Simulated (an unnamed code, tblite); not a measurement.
Cost and result up the ladder for N-butyl-N-methylpyrrolidinium cyclic bis(sulfonyl)imide (C12H20F6N2O4S2) (46 atoms). The state is a singlet with charge 0. Geometry: PBE-D4/def2-SVP.

Cartesian coordinates in Å:
```
C 2.7734 3.1695 -0.5395
C 1.6980 2.5880 0.3776
C 1.8060 1.0596 0.5010
C 0.5757 0.4824 1.1839
N 0.6899 -0.9839 1.6047
C 1.2838 -1.8249 0.5106
C -0.7135 -1.5092 1.9870
C -0.5629 -2.1071 3.3808
C 0.5177 -1.2249 4.0162
C 1.5253 -1.1025 2.8810
H 3.7971 2.9059 -0.1982
H 2.7084 4.2750 -0.5827
H 2.6416 2.7811 -1.5697
H 1.7532 3.0444 1.3915
H 0.6986 2.8352 -0.0362
H 2.7396 0.7981 1.0498
H 1.8952 0.6307 -0.5186
H -0.3002 0.5498 0.5114
H 0.3268 1.0326 2.1148
H 0.7348 -1.6325 -0.4331
H 1.1927 -2.8860 0.8053
H 2.3482 -1.5569 0.3915
H -1.3977 -0.6416 1.9716
H -1.0603 -2.1979 1.1937
H -0.2199 -3.1619 3.3302
H -1.5245 -2.0978 3.9287
H 0.1055 -0.2310 4.2901
H 0.9775 -1.6577 4.9255
H 2.1282 -2.0266 2.7926
H 2.2147 -0.2406 2.9387
O -1.8001 -2.4989 -0.9279
S -1.9398 -1.0593 -1.2647
O -2.5751 -0.1588 -0.2673
N -0.4899 -0.5733 -1.8497
S -0.3502 0.9683 -2.4148
O 1.0185 1.1119 -2.9534
O -0.9091 2.0196 -1.5286
C -1.5286 0.9090 -3.9019
F -1.6250 2.1476 -4.4282
F -1.0071 0.0718 -4.8224
C -2.9603 0.4208 -3.5185
F -3.5349 1.3419 -2.7146
F -3.6866 0.3327 -4.6686
C -3.0329 -0.9688 -2.8129
F -4.3124 -1.2077 -2.4585
F -2.6196 -1.9260 -3.6680
```

The unnamed code on 2 threads of AMD EPYC 7R13 on a shared host and a share (18 GiB) of an NVIDIA H100 80GB HBM3; xTB runs through tblite. Times are rough, summed over both states, and most runs start from the orbitals of an earlier one. PBE0-D4/def2-TZVP serves as the yardstick here, not as an exact answer. The other state is a doublet.

The xTB rows come from tblite. Single mean-field runs in def2-TZVP are fitted with def2-universal-jkfit. HOMO above LUMO, or a gap near zero within one spin, warns that the state may not be the lowest or that an electron is smeared out.

Raw xTB energies of ions are shifted by several eV.

```csv
level,functions,wall time,vertical IE (eV),difference from PBE0-D4/def2-TZVP (eV),remarks
GFN2-xTB,134,–,13.61,4.19,–
GFN1-xTB,154,–,14.62,5.19,–
PBE-D4/def2-TZVP,938,21 s,8.80,-0.62,gap within one spin near zero (+1 doublet)
BHLYP-D4/def2-TZVP (with forces),938,26 s,9.72,0.30,–
PBE0-D4/def2-TZVP (with forces),938,38 s,9.42,0.00,–
```
